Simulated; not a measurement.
Values are calculated unless marked as measured or tabulated.
The uranium ion U8+ is in [Hg] 6p4. Code: a radial shooting solver on a logarithmic mesh with Libxc functionals. Model: scalar-relativistic Kohn-Sham, PBE, spin-polarised, spherical densities, finite nucleus; Fermi nuclear charge, rms radius of each element as measured or else 0.836 A^(1/3) + 0.57 fm. Open shells are filled with parallel spins first. One electron is removed from 6p, 5d, 6s, 5p in turn, with full relaxation. Which removal costs least, and what does each cost?

Answer. 6p 118.85 eV; 6s 150.11 eV; 5d 215.61 eV; 5p 326.68 eV. The 6p electron leaves first.

Timing: 5 timed runs behind this needed 0.37 to 0.38 s of wall time each (median 0.37 s), on one thread (processor not recorded).
